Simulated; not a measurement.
Polarisability of neutral helium, [He], at imaginary frequency. All-electron calculation, non-relativistic Kohn-Sham, LDA (Slater exchange, Perdew-Wang correlation), spin-polarised, spherical densities, point nucleus. Program: a radial shooting solver on a logarithmic mesh with Libxc functionals. Response by self-consistent Sternheimer equations with the Hartree and adiabatic LDA kernel.

| w (hartree) | alpha1(iw) (bohr^3) | alpha2(iw) (bohr^5) |
|---|---|---|
| 0.00266 | 1.659 | 3.580 |
| 0.0143 | 1.658 | 3.580 |
| 0.0360 | 1.655 | 3.575 |
| 0.0697 | 1.647 | 3.561 |
| 0.118 | 1.626 | 3.526 |
| 0.186 | 1.580 | 3.449 |
| 0.280 | 1.491 | 3.298 |
| 0.413 | 1.340 | 3.028 |
| 0.605 | 1.114 | 2.600 |
| 0.892 | 0.8304 | 2.014 |
| 1.35 | 0.5370 | 1.352 |
| 2.12 | 0.2906 | 0.7512 |
| 3.59 | 0.1246 | 0.3258 |
| 6.94 | 0.03800 | 0.09918 |
| 17.5 | 0.006364 | 0.01648 |

Static values: alpha1 = 1.659 bohr^3 (0.2458 angstrom^3; uncoupled 1.809), alpha2 = 3.580 bohr^5, alpha3 = 18.65 bohr^7. C6 = 1.866, C8 = 21.47, triple-dipole C9 = 2.254 atomic units. One-pole (London) frequency 4 C6 / (3 alpha1^2) = 0.904 hartree, against 0.570 for minus the highest occupied eigenvalue. The dipole shielding factor is 1.000, as the force sum rule N/Z = 1.000 demands. Recommended static value: 1.38375 bohr^3 (Schwerdtfeger and Nagle, 2023 table).

Run time: the run behind this took 4.5 s on one thread (processor not recorded).
